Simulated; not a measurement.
**Nudged elastic band run: ClFH$_{4}$O$_{2}$Si**

The input (input.yaml):

```yaml
crystal:
  periodic: [false, false, false]
  atoms:
    - { symbol: Si, position_ang: [-0.401332, 0.214707, 0.112164] }
    - { symbol: H, position_ang: [-0.141329, 0.55715, 1.508543] }
    - { symbol: F, position_ang: [0.93505, -0.255825, -0.68835] }
    - { symbol: O, position_ang: [-0.979805, 1.575297, -0.609692] }
    - { symbol: H, position_ang: [-1.272048, 1.527852, -1.528248] }
    - { symbol: Cl, position_ang: [-1.778165, -1.319124, -0.146373] }
    - { symbol: O, position_ang: [0.956232, -2.016115, 1.459362] }
    - { symbol: H, position_ang: [1.557607, -1.942861, 0.70392] }
    - { symbol: H, position_ang: [0.294991, -2.65468, 1.155775] }
basis:
  gaussian: { orbitals: def2-SVP }
hamiltonian:
  xc: b3lyp
  dispersion: d4
neb:
  order_check: false
  images: 9
  f_tol: 0.03
  max_iterations: 60
  final_atoms:
    - { symbol: Si, position_ang: [-0.52702617, -0.45339992, -0.61823736] }
    - { symbol: H, position_ang: [2.04793073, -0.59430144, 2.99790697] }
    - { symbol: F, position_ang: [0.89069931, -0.07343969, -1.29056329] }
    - { symbol: O, position_ang: [-1.38782524, 0.90890851, -0.35885507] }
    - { symbol: H, position_ang: [-1.32385594, 1.61768652, -1.00954121] }
    - { symbol: Cl, position_ang: [-1.44140844, -1.74277765, -1.93828957] }
    - { symbol: O, position_ang: [-0.3271204, -1.17900482, 0.83315825] }
    - { symbol: H, position_ang: [-0.23334836, -2.13899117, 0.84984376] }
    - { symbol: H, position_ang: [1.47315551, -0.65827934, 2.50167853] }
  initial_path:
    images:
      - { positions_ang: [[-0.401332, 0.214707, 0.112164], [-0.141329, 0.55715, 1.508543], [0.93505, -0.255825, -0.68835], [-0.979805, 1.575297, -0.609692], [-1.272048, 1.527852, -1.528248], [-1.778165, -1.319124, -0.146373], [0.956232, -2.016115, 1.459362], [1.557607, -1.942861, 0.70392], [0.294991, -2.65468, 1.155775]] }
      - { positions_ang: [[-0.3198111, 0.16853632, 0.08372784], [-0.10132266, 0.46332182, 1.56207903], [1.04587614, -0.22240342, -0.67057583], [-0.93671806, 1.52863133, -0.61705887], [-1.36443418, 1.44742919, -1.38835348], [-1.63506493, -1.40796476, -0.23890142], [0.90796174, -1.95806455, 1.30221027], [1.25682582, -2.04760848, 0.66081525], [0.31788823, -2.28547645, 1.27315821]] }
      - { positions_ang: [[-0.23829021, 0.12236564, 0.05529168], [-0.06131631, 0.36949363, 1.61561505], [1.15670227, -0.18898184, -0.65280165], [-0.89363113, 1.48196567, -0.62442573], [-1.45682036, 1.36700639, -1.24845897], [-1.49196486, -1.49680551, -0.33142984], [0.85969148, -1.90001411, 1.14505854], [0.95604465, -2.15235597, 0.61771049], [0.34078546, -1.91627289, 1.39054143]] }
      - { positions_ang: [[-0.15676931, 0.07619496, 0.02685552], [-0.02130997, 0.27566545, 1.66915108], [1.26752841, -0.15556026, -0.63502748], [-0.85054419, 1.4353, -0.6317926], [-1.54920654, 1.28658358, -1.10856445], [-1.34886478, -1.58564627, -0.42395826], [0.81142121, -1.84196366, 0.98790681], [0.65526347, -2.25710345, 0.57460574], [0.36368269, -1.54706934, 1.50792464]] }
      - { positions_ang: [[-0.07524842, 0.03002428, -0.00158064], [0.01869638, 0.18183726, 1.72268711], [1.37835455, -0.12213868, -0.61725331], [-0.80745725, 1.38863433, -0.63915947], [-1.64159271, 1.20616077, -0.96866993], [-1.20576471, -1.67448702, -0.51648668], [0.76315095, -1.78391322, 0.83075508], [0.3544823, -2.36185094, 0.53150098], [0.38657992, -1.17786578, 1.62530785]] }
      - { positions_ang: [[0.00627248, -0.0161464, -0.0300168], [0.05870272, 0.08800908, 1.77622313], [1.48918068, -0.0887171, -0.59947913], [-0.76437032, 1.34196867, -0.64652633], [-1.73397889, 1.12573796, -0.82877542], [-1.06266464, -1.76332778, -0.6090151], [0.71488069, -1.72586277, 0.67360336], [0.05370112, -2.46659842, 0.48839623], [0.40947715, -0.80866223, 1.74269107]] }
      - { positions_ang: [[-0.10038725, -0.10359711, -0.14766091], [0.45654832, -0.04845303, 2.0205599], [1.36948441, -0.08566162, -0.73769597], [-0.8890613, 1.25535664, -0.58899208], [-1.6519543, 1.22412767, -0.86492857], [-1.1384134, -1.75921775, -0.87486999], [0.50648047, -1.61649118, 0.70551433], [-0.00370877, -2.40107697, 0.56068573], [0.62221282, -0.77858565, 1.89448856]] }
      - { positions_ang: [[-0.20704698, -0.19104781, -0.26530502], [0.85439393, -0.18491513, 2.26489667], [1.24978813, -0.08260614, -0.8759128], [-1.01375229, 1.1687446, -0.53145783], [-1.56992971, 1.32251739, -0.90108173], [-1.21416216, -1.75510773, -1.14072489], [0.29808025, -1.50711959, 0.73742531], [-0.06111867, -2.33555552, 0.63297524], [0.83494849, -0.74850907, 2.04628605]] }
      - { positions_ang: [[-0.31370671, -0.27849851, -0.38294914], [1.25223953, -0.32137723, 2.50923344], [1.13009186, -0.07955065, -1.01412963], [-1.13844327, 1.08213257, -0.47392358], [-1.48790512, 1.4209071, -0.93723489], [-1.28991092, -1.7509977, -1.40657978], [0.08968004, -1.397748, 0.76933629], [-0.11852857, -2.27003407, 0.70526475], [1.04768417, -0.71843249, 2.19808355]] }
      - { positions_ang: [[-0.42036644, -0.36594922, -0.50059325], [1.65008513, -0.45783934, 2.7535702], [1.01039559, -0.07649517, -1.15234646], [-1.26313426, 0.99552054, -0.41638933], [-1.40588053, 1.51929681, -0.97338805], [-1.36565968, -1.74688767, -1.67243468], [-0.11872018, -1.28837641, 0.80124727], [-0.17593846, -2.20451262, 0.77755425], [1.26041984, -0.68835592, 2.34988104]] }
      - { positions_ang: [[-0.52702617, -0.45339992, -0.61823736], [2.04793073, -0.59430144, 2.99790697], [0.89069931, -0.07343969, -1.29056329], [-1.38782524, 0.90890851, -0.35885507], [-1.32385594, 1.61768652, -1.00954121], [-1.44140844, -1.74277765, -1.93828957], [-0.3271204, -1.17900482, 0.83315825], [-0.23334836, -2.13899117, 0.84984376], [1.47315551, -0.65827934, 2.50167853]] }
```

Command:

```bash
$ dft run input.yaml --threads 2 --pin off --max-ram 3072MiB --backend cpu --events-out ev --progress --plain --runs-dir out
```

Output, in part (warnings, iteration lines, the closing report on the highest movable image, with atoms numbered from 0):

```
NEB end point (image 0): max|allowed force component| = 2.995e-2 eV/Å (the criterion of neb.relax_end_points is 1.000e-2)
NEB end point (image 10): max|allowed force component| = 1.850e-2 eV/Å (the criterion of neb.relax_end_points is 1.000e-2)
NEB iter   1: max|band force component| = 8.894e1 eV/Å  barrier→ = 22.5693 eV  barrier← = 23.2091 eV  Δτ_max = 0.2000 Å  (286 SCF iters)
NEB iter   2: max|band force component| = 6.879e1 eV/Å  barrier→ = 11.3812 eV  barrier← = 12.0210 eV  Δτ_max = 0.2000 Å  (265 SCF iters)
NEB iter   3: max|band force component| = 1.361e1 eV/Å  barrier→ = 2.5337 eV  barrier← = 3.1735 eV  Δτ_max = 0.2000 Å  (250 SCF iters)
NEB iter   4: max|band force component| = 9.019e0 eV/Å  barrier→ = 1.9180 eV  barrier← = 2.5578 eV  Δτ_max = 0.2000 Å  (249 SCF iters)
NEB iter   5: max|band force component| = 4.027e0 eV/Å  barrier→ = 1.9134 eV  barrier← = 2.5532 eV  Δτ_max = 0.1968 Å  (248 SCF iters)
NEB iter   6: max|band force component| = 2.816e0 eV/Å  barrier→ = 1.8728 eV  barrier← = 2.5126 eV  Δτ_max = 0.1946 Å  (241 SCF iters)
NEB iter   7: max|band force component| = 1.881e0 eV/Å  barrier→ = 1.8544 eV  barrier← = 2.4942 eV  Δτ_max = 0.1936 Å  (243 SCF iters)
NEB iter   8: max|band force component| = 3.100e1 eV/Å  barrier→ = 5.5241 eV  barrier← = 6.1639 eV  Δτ_max = 0.0986 Å  (243 SCF iters)
NEB iter   9: max|band force component| = 1.104e1 eV/Å  barrier→ = 2.0971 eV  barrier← = 2.7369 eV  Δτ_max = 0.1984 Å  (242 SCF iters)
NEB iter  10: max|band force component| = 3.790e0 eV/Å  barrier→ = 1.5253 eV  barrier← = 2.1651 eV  Δτ_max = 0.2000 Å  (252 SCF iters)
NEB iter  11: max|band force component| = 2.639e0 eV/Å  barrier→ = 1.5379 eV  barrier← = 2.1777 eV  Δτ_max = 0.2000 Å  (252 SCF iters)
NEB iter  12: max|band force component| = 1.341e0 eV/Å  barrier→ = 1.3352 eV  barrier← = 1.9750 eV  Δτ_max = 0.1996 Å  (258 SCF iters)
NEB iter  13: max|band force component| = 4.675e0 eV/Å  barrier→ = 1.6519 eV  barrier← = 2.2917 eV  Δτ_max = 0.1041 Å  (256 SCF iters)
NEB iter  14: max|band force component| = 2.680e0 eV/Å  barrier→ = 0.9522 eV  barrier← = 1.5920 eV  Δτ_max = 0.2000 Å  (247 SCF iters)
NEB iter  15: max|band force component| = 5.324e0 eV/Å  barrier→ = 0.9328 eV  barrier← = 1.5726 eV  Δτ_max = 0.0995 Å  (249 SCF iters)
NEB iter  16: max|band force component| = 1.056e0 eV/Å  barrier→ = 0.9642 eV  barrier← = 1.6040 eV  Δτ_max = 0.2000 Å  (242 SCF iters)
NEB iter  17: max|band force component| = 5.793e-1 eV/Å  barrier→ = 0.8700 eV  barrier← = 1.5098 eV  CI = image 5  Δτ_max = 0.2000 Å  (247 SCF iters)
NEB iter  18: max|band force component| = 5.482e0 eV/Å  barrier→ = 1.1126 eV  barrier← = 1.7524 eV  CI = image 5  Δτ_max = 0.1020 Å  (240 SCF iters)
NEB iter  19: max|band force component| = 1.612e0 eV/Å  barrier→ = 1.2733 eV  barrier← = 1.9131 eV  CI = image 5  Δτ_max = 0.2000 Å  (251 SCF iters)
NEB iter  20: max|band force component| = 2.727e0 eV/Å  barrier→ = 1.3418 eV  barrier← = 1.9816 eV  CI = image 5  Δτ_max = 0.2000 Å  (249 SCF iters)
NEB iter  21: max|band force component| = 3.700e0 eV/Å  barrier→ = 1.5248 eV  barrier← = 2.1646 eV  CI = image 5  Δτ_max = 0.2000 Å  (248 SCF iters)
NEB iter  22: max|band force component| = 3.138e0 eV/Å  barrier→ = 1.6841 eV  barrier← = 2.3239 eV  CI = image 5  Δτ_max = 0.2000 Å  (260 SCF iters)
NEB iter  23: max|band force component| = 2.326e0 eV/Å  barrier→ = 1.8251 eV  barrier← = 2.4649 eV  CI = image 5  Δτ_max = 0.2000 Å  (252 SCF iters)
NEB iter  24: max|band force component| = 9.510e-1 eV/Å  barrier→ = 1.6395 eV  barrier← = 2.2793 eV  CI = image 5  Δτ_max = 0.2000 Å  (250 SCF iters)
NEB iter  25: max|band force component| = 2.214e0 eV/Å  barrier→ = 1.6467 eV  barrier← = 2.2865 eV  CI = image 5  Δτ_max = 0.1011 Å  (254 SCF iters)
NEB iter  26: max|band force component| = 1.202e0 eV/Å  barrier→ = 1.5636 eV  barrier← = 2.2034 eV  CI = image 5  Δτ_max = 0.2000 Å  (236 SCF iters)
NEB iter  27: max|band force component| = 1.366e0 eV/Å  barrier→ = 1.5516 eV  barrier← = 2.1914 eV  CI = image 5  Δτ_max = 0.1019 Å  (240 SCF iters)
NEB iter  28: max|band force component| = 6.955e-1 eV/Å  barrier→ = 1.5447 eV  barrier← = 2.1845 eV  CI = image 5  Δτ_max = 0.1968 Å  (236 SCF iters)
NEB iter  29: max|band force component| = 1.773e0 eV/Å  barrier→ = 1.5431 eV  barrier← = 2.1829 eV  CI = image 5  Δτ_max = 0.1028 Å  (242 SCF iters)
NEB iter  30: max|band force component| = 5.408e-1 eV/Å  barrier→ = 1.5423 eV  barrier← = 2.1821 eV  CI = image 5  Δτ_max = 0.2000 Å  (238 SCF iters)
NEB iter  31: max|band force component| = 8.345e-1 eV/Å  barrier→ = 1.5419 eV  barrier← = 2.1817 eV  CI = image 5  Δτ_max = 0.1036 Å  (243 SCF iters)
NEB iter  32: max|band force component| = 2.039e-1 eV/Å  barrier→ = 1.5418 eV  barrier← = 2.1816 eV  CI = image 5  Δτ_max = 0.1997 Å  (234 SCF iters)
NEB iter  33: max|band force component| = 8.463e-1 eV/Å  barrier→ = 1.5418 eV  barrier← = 2.1816 eV  CI = image 5  Δτ_max = 0.0983 Å  (239 SCF iters)
NEB iter  34: max|band force component| = 2.916e-1 eV/Å  barrier→ = 1.5417 eV  barrier← = 2.1815 eV  CI = image 5  Δτ_max = 0.1925 Å  (226 SCF iters)
NEB iter  35: max|band force component| = 4.118e-1 eV/Å  barrier→ = 1.5417 eV  barrier← = 2.1815 eV  CI = image 5  Δτ_max = 0.0989 Å  (239 SCF iters)
NEB iter  36: max|band force component| = 2.275e-1 eV/Å  barrier→ = 1.5416 eV  barrier← = 2.1814 eV  CI = image 5  Δτ_max = 0.0991 Å  (228 SCF iters)
NEB iter  37: max|band force component| = 3.200e-1 eV/Å  barrier→ = 1.5416 eV  barrier← = 2.1814 eV  CI = image 5  Δτ_max = 0.0502 Å  (236 SCF iters)
NEB iter  38: max|band force component| = 2.306e-1 eV/Å  barrier→ = 1.5416 eV  barrier← = 2.1814 eV  CI = image 5  Δτ_max = 0.0482 Å  (231 SCF iters)
NEB iter  39: max|band force component| = 2.242e-1 eV/Å  barrier→ = 1.5415 eV  barrier← = 2.1813 eV  CI = image 5  Δτ_max = 0.0474 Å  (232 SCF iters)
NEB iter  40: max|band force component| = 2.030e-1 eV/Å  barrier→ = 1.5415 eV  barrier← = 2.1813 eV  CI = image 5  Δτ_max = 0.0436 Å  (225 SCF iters)
NEB iter  41: max|band force component| = 1.337e-1 eV/Å  barrier→ = 1.5415 eV  barrier← = 2.1813 eV  CI = image 5  Δτ_max = 0.0262 Å  (228 SCF iters)
NEB iter  42: max|band force component| = 6.955e-2 eV/Å  barrier→ = 1.5415 eV  barrier← = 2.1813 eV  CI = image 5  Δτ_max = 0.0501 Å  (218 SCF iters)
NEB iter  43: max|band force component| = 5.823e-2 eV/Å  barrier→ = 1.5415 eV  barrier← = 2.1813 eV  CI = image 5  Δτ_max = 0.0501 Å  (214 SCF iters)
NEB iter  44: max|band force component| = 6.251e-2 eV/Å  barrier→ = 1.5415 eV  barrier← = 2.1813 eV  CI = image 5  Δτ_max = 0.0250 Å  (210 SCF iters)
NEB iter  45: max|band force component| = 2.578e-2 eV/Å  barrier→ = 1.5415 eV  barrier← = 2.1813 eV  CI = image 5  Δτ_max = 0.0000 Å  (432 SCF iters)
Total energy: -27268.50390657 eV, -1002.0990353106 hartree
Atom 0 at     0.007502    -0.242026    -0.071572 Å, force     0.000170    -0.000122    -0.000188 eV/Å
Atom 1 at     0.698703     0.345219     1.344623 Å, force     0.000115    -0.000022     0.000048 eV/Å
Atom 2 at     1.436817    -0.102505    -0.824471 Å, force     0.000041    -0.000032    -0.000132 eV/Å
Atom 3 at    -1.055274     1.015491    -0.027582 Å, force    -0.000103    -0.000227     0.000098 eV/Å
Atom 4 at    -1.728328     0.962878    -0.721581 Å, force    -0.000103     0.000007    -0.000072 eV/Å
Atom 5 at    -0.957756    -1.466363    -1.527285 Å, force     0.000032     0.000177    -0.000042 eV/Å
Atom 6 at    -0.006530    -1.580207     1.161798 Å, force    -0.000298    -0.000031     0.000165 eV/Å
Atom 7 at     0.183363    -2.518845     0.982571 Å, force    -0.000011     0.000034    -0.000152 eV/Å
Atom 8 at     0.592704    -0.727240     1.650601 Å, force     0.000157     0.000215     0.000274 eV/Å
Dipole moment:    -0.046909    -0.414898     0.395231 e Å
```

The forces met the threshold. Neighbouring images differ by up to 1.9 eV, so the band resolves the path poorly. A vibrational analysis at the climbing image gives one clearly imaginary mode, 1348i cm⁻¹: a first-order saddle point. The orbitals stay closed-shell, which can raise the energy where a bond breaks towards radicals; this wasn't checked here.

Final band (atoms are numbered from 1 in the order of the input):

```tsv
image	path coordinate (Å)	energy (eV)	Si1–H2 (Å)	O7–H9 (Å)	Si1–O7 (Å)
0	0.00	0.00	1.46	0.97	2.94
1	1.02	0.05	1.46	0.97	2.90
2	2.04	0.10	1.46	0.97	2.92
3	3.05	0.32	1.47	0.97	2.53
4	4.07	0.69	1.49	0.97	2.11
5	5.09	1.54	1.68	1.15	1.82
6	6.15	-0.32	2.52	1.99	1.65
7	7.21	-0.61	3.44	2.60	1.63
8	8.27	-0.62	3.72	2.57	1.63
9	9.32	-0.63	4.04	2.52	1.63
10	10.38	-0.64	4.44	2.51	1.63
```

The run took 12 min on 2 threads of AMD EPYC 7R43 64-Core Processor (Zen 3), with other jobs on the host, peak memory 0.24 GiB.
